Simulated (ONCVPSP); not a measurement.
## vanadium (V): ONCV pseudisation with LDA (Perdew-Wang 92), scalar-relativistic reference atom.

vanadium (V), optimised norm-conserving Vanderbilt (ONCV), made with ONCVPSP 4.0.1 (LDA (Perdew-Wang 92), scalar-relativistic). Core [Ar], reference 3d3 4s1.75 4p0.25. Waves: 4s: rc 2.65 bohr, ncon 4, nbas 9, qcut 2.8 1/bohr, 2 projectors, debl 3.1 Ha; 4p: rc 2.60 bohr, ncon 4, nbas 7, qcut 3.1 1/bohr, 1 projector; 3d: rc 1.45 bohr, ncon 3, nbas 7, qcut 13.1 1/bohr, 2 projectors, debl 2 Ha. Local part: polynomial inside 1.25 bohr (lpopt 5, dvloc0 3 Ha). Core correction: Teter function, fcfact 4.25, rcfact 1.5.

Results:

- Cutoffs needed: 51 Ha and 59 Ha (the cutoffs (Ha) at which the residual kinetic energy of the hardest occupied pseudo-wave falls to 1 and 0.1 mHa per electron)
- Ghost test: no bound ghost flagged; GHOST(+) flagged for p at 16.2 eV, s at 47.0 eV
- Largest excitation error: -237 meV (all-electron minus pseudo) for 3d4 4s0 4p0, out of 4 test configurations
- rms error of d²Exc/dni dnj: 13.23 mHa without and 7.75 mHa with the model core

Generation and tests took about 2.5 s on one core of a shared server CPU.
